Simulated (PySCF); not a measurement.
C₂H₄N (SMILES C1C[N]1), doublet (typed; the unrestricted solution is spin-contaminated), geometry from GFN2-xTB, with bond 7-3 at 2.0 times its length. Base run: HF/pcseg-1 (PySCF).

Input for PySCF:
```python
from pyscf import gto, scf

mol = gto.M(
    atom='''
C    -0.00027799   -0.32272570    0.73955047
N     0.02222337    0.88028730   -0.00224686
C    -0.01610192   -0.32609726   -0.73789441
H    -0.90694510   -0.54143366    1.29428837
H    -0.93443179   -0.54729018   -1.27208211
H     0.90578975   -0.58724649    1.27497792
H     1.77270804   -0.86010878   -1.84489071
''',
    basis='pcseg-1',
    spin=1,
    verbose=4,
)

mf = scf.UHF(mol)
mf.kernel()
```

The base run was repeated with changes; each row names its change, and settings that it needs were set with it.

```tsv
change	ΔE vs base (mEh)	SCF cycles	<S^2>	outcome
base	0.000	17	1.389	converged
conv_tol = 1e-11	0.000	20	1.389	converged
conv_tol_grad = 1e-3	0.000	17	1.389	converged
level_shift = 0.3 (with mf.max_cycle = 100)	0.000	20	1.389	converged
diis_space = 2	0.000	29	1.389	converged
init_guess = mod_huckel	139.4	46	0.771	another SCF solution
init_guess = 1e	0.000	23	1.389	converged
diis = off; damp = 0.3 (with mf.diis_start_cycle = 200; with mf.max_cycle = 150)	0.000	44	1.389	converged
conv_tol_grad = 1e-7	0.000	23	1.389	converged
damp = 0.5; diis_start_cycle = 5	0.000	19	1.389	converged
diis_space = 20	0.000	17	1.389	converged
conv_tol = 1e-4	0.004	9	1.387	converged
level_shift = 1.0 (with mf.max_cycle = 100)	0.000	36	1.389	converged
```

A guess, shift, damping, solver or small numerical setting can't move a converged solution much, so rows marked as another SCF solution ended in a different state.

Open shells are given as the SCF converged; they aren't shown to be the lowest states, and a large step between rows can be another state.
